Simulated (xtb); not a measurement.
xtb input (GFN1-xTB):

```bash
xtb mol.xyz --gfn 1 --sp --chrg 1 --uhf 1
```
mol.xyz:
```
6

Si    -1.55689240    -0.01072249     0.03241634
Ge     0.73062527     0.00503190    -0.01521248
H     -2.28844008     1.22713903     0.33001745
H     -2.28308120    -1.25862361    -0.23483298
H      1.49677345    -1.27472892    -0.32310709
H      1.49123289     1.29530766     0.26089327
```

Output:

```
           -------------------------------------------------
          |                Calculation Setup                |
           -------------------------------------------------

           -------------------------------------------------
          |                 G F N 1 - x T B                 |
           -------------------------------------------------

        Reference                      10.1021/acs.jctc.7b00118
      * Hamiltonian:
        H0-scaling (s, p, d)           1.850000    2.250000    2.000000
        zeta-weighting                 0.000000
      * Dispersion:
        s8                             2.400000
        a1                             0.630000
        a2                             5.000000
        s9                             0.000000
      * Repulsion:
        kExp                           1.500000
        rExp                           1.000000
      * Coulomb:
        alpha                          2.000000
        third order                    atomic
        anisotropic                    false
      * Halogen bond correction:
        rad-scale                      1.300000
        damping                        0.440000

          ...................................................
          :                      SETUP                      :
          :.................................................:
          :  # basis functions                  28          :
          :  # atomic orbitals                  26          :
          :  # shells                           14          :
          :  # electrons                        11          :
          :  # halogen bonds                     0          :
          :  max. iterations                   250          :
          :  Hamiltonian                  GFN1-xTB          :
          :  restarted?                      false          :
          :  GBSA solvation                  false          :
          :  PC potential                    false          :
          :  electronic temp.          300.0000000     K    :
          :  accuracy                    1.0000000          :
          :  -> integral cutoff          0.2500000E+02      :
          :  -> integral neglect         0.1000000E-07      :
          :  -> SCF convergence          0.1000000E-05 Eh   :
          :  -> wf. convergence          0.2000000E-04 e    :
          :  Broyden damping             0.4000000          :
          :  net charge                          1          :
          :  unpaired electrons                  1          :
          ...................................................

 iter      E             dE          RMSdq      gap      omega  full diag
   1     -5.1092976 -0.510930E+01  0.431E+00    1.32       0.0  T
   2     -5.1523138 -0.430162E-01  0.192E+00    1.29       1.0  T
   3     -5.1438070  0.850673E-02  0.128E+00    1.19       1.0  T
   4     -5.1425769  0.123012E-02  0.839E-01    1.34       1.0  T
   5     -5.1574571 -0.148802E-01  0.103E-01    1.28       1.0  T
   6     -5.1574700 -0.129384E-04  0.395E-02    1.27       1.0  T
   7     -5.1574764 -0.635828E-05  0.713E-03    1.27       5.7  T
   8     -5.1574761  0.219905E-06  0.452E-03    1.27       9.0  T
   9     -5.1574764 -0.240626E-06  0.155E-03    1.27      26.3  T
  10     -5.1574764 -0.261348E-07  0.748E-04    1.27      54.6  T
  11     -5.1574764 -0.553189E-08  0.859E-05    1.27     475.1  T
  12     -5.1574764 -0.363469E-10  0.165E-07    1.27  100000.0  T

   *** convergence criteria satisfied after 12 iterations ***

         #    Occupation            Energy/Eh            Energy/eV
      -------------------------------------------------------------
         1        2.0000           -0.8752412             -23.8165
         2        2.0000           -0.8163229             -22.2133
         3        2.0000           -0.6879549             -18.7202
         4        2.0000           -0.6693414             -18.2137
         5        2.0000           -0.6348608             -17.2754
         6        1.0000           -0.5504787             -14.9793 (HOMO)
         7                         -0.5036365             -13.7046 (LUMO)
         8                         -0.4774374             -12.9917
         9                         -0.4755940             -12.9416
        10                         -0.4659726             -12.6798
        11                         -0.4483643             -12.2006
       ...                                ...                  ...
        26                          1.1994639              32.6391
      -------------------------------------------------------------
                  HL-Gap            0.0468423 Eh            1.2746 eV
             Fermi-level           -0.5598637 Eh          -15.2347 eV

 SCC (total)                   0 d,  0 h,  0 min,  0.004 sec
 SCC setup                      ...        0 min,  0.000 sec (  1.506%)
 Dispersion                     ...        0 min,  0.000 sec (  0.641%)
 classical contributions        ...        0 min,  0.000 sec (  0.285%)
 integral evaluation            ...        0 min,  0.001 sec ( 23.543%)
 iterations                     ...        0 min,  0.001 sec ( 36.573%)
 molecular gradient             ...        0 min,  0.001 sec ( 34.704%)
 printout                       ...        0 min,  0.000 sec (  2.565%)

         :::::::::::::::::::::::::::::::::::::::::::::::::::::
         ::                     SUMMARY                     ::
         :::::::::::::::::::::::::::::::::::::::::::::::::::::
         :: total energy              -5.117210431416 Eh    ::
         :: gradient norm              0.013685655089 Eh/a0 ::
         :: HOMO-LUMO gap              1.274643842315 eV    ::
         ::.................................................::
         :: SCC energy                -5.157476420106 Eh    ::
         :: -> electrostatic           0.117280658840 Eh    ::
         :: repulsion energy           0.041823574617 Eh    ::
         :: dispersion energy         -0.001557585927 Eh    ::
         :: halogen bond corr.         0.000000000000 Eh    ::
         :: add. restraining           0.000000000000 Eh    ::
         :: total charge               1.000000000000 e     ::
         :::::::::::::::::::::::::::::::::::::::::::::::::::::

           -------------------------------------------------
          |                Property Printout                |
           -------------------------------------------------

    * Orbital Energies and Occupations

         #    Occupation            Energy/Eh            Energy/eV
      -------------------------------------------------------------
         1        2.0000           -0.8752412             -23.8165
         2        2.0000           -0.8163229             -22.2133
         3        2.0000           -0.6879549             -18.7202
         4        2.0000           -0.6693414             -18.2137
         5        2.0000           -0.6348608             -17.2754
         6        1.0000           -0.5504787             -14.9793 (HOMO)
         7                         -0.5036365             -13.7046 (LUMO)
         8                         -0.4774374             -12.9917
         9                         -0.4755940             -12.9416
        10                         -0.4659726             -12.6798
        11                         -0.4483643             -12.2006
        12                         -0.3846117             -10.4658
        13                         -0.3469571              -9.4412
        14                         -0.3213623              -8.7447
        15                         -0.3204285              -8.7193
        16                         -0.2954411              -8.0394
        17                         -0.2661867              -7.2433
Note: The following floating-point exceptions are signalling: IEEE_DENORMAL
normal termination of xtb
       ...                                ...                  ...
        26                          1.1994639              32.6391
      -------------------------------------------------------------
                  HL-Gap            0.0468423 Eh            1.2746 eV
             Fermi-level           -0.5598637 Eh          -15.2347 eV

  Mulliken/CM5 charges         n(s)   n(p)   n(d)
     1Si    0.48150  0.28758   1.517  1.642  0.359
     2Ge    0.34294  0.24615   1.515  1.803  0.339
     3H     0.04219  0.12586   0.958  0.000  0.000
     4H     0.04219  0.12586   0.958  0.000  0.000
     5H     0.04559  0.10727   0.954  0.000  0.000
     6H     0.04559  0.10727   0.954  0.000  0.000

Wiberg/Mayer (AO) data.
largest (>0.10) Wiberg bond orders for each atom

 ---------------------------------------------------------------------------
     #   Z sym  total        # sym  WBO       # sym  WBO       # sym  WBO
 ---------------------------------------------------------------------------
     1  14 Si   3.233 --     2 Ge   1.415     3 H    0.813     4 H    0.813
     2  32 Ge   3.338 --     1 Si   1.415     6 H    0.837     5 H    0.837
                             4 H    0.125     3 H    0.125
     3   1 H    0.994 --     1 Si   0.813     2 Ge   0.125
     4   1 H    0.994 --     1 Si   0.813     2 Ge   0.125
     5   1 H    0.994 --     2 Ge   0.837
     6   1 H    0.994 --     2 Ge   0.837
 ---------------------------------------------------------------------------

Topologies differ in total number of bonds
Writing topology from bond orders to xtbtopo.mol

 dipole moment from electron density (au)
     X       Y       Z
  -0.6621  -0.0046   0.0138  total (Debye):    1.683

           -------------------------------------------------
          | TOTAL ENERGY               -5.117210431416 Eh   |
          | GRADIENT NORM               0.013685655089 Eh/α |
          | HOMO-LUMO GAP               1.274643842315 eV   |
           -------------------------------------------------

------------------------------------------------------------------------
------------------------------------------------------------------------
 total:
 SCF:
```
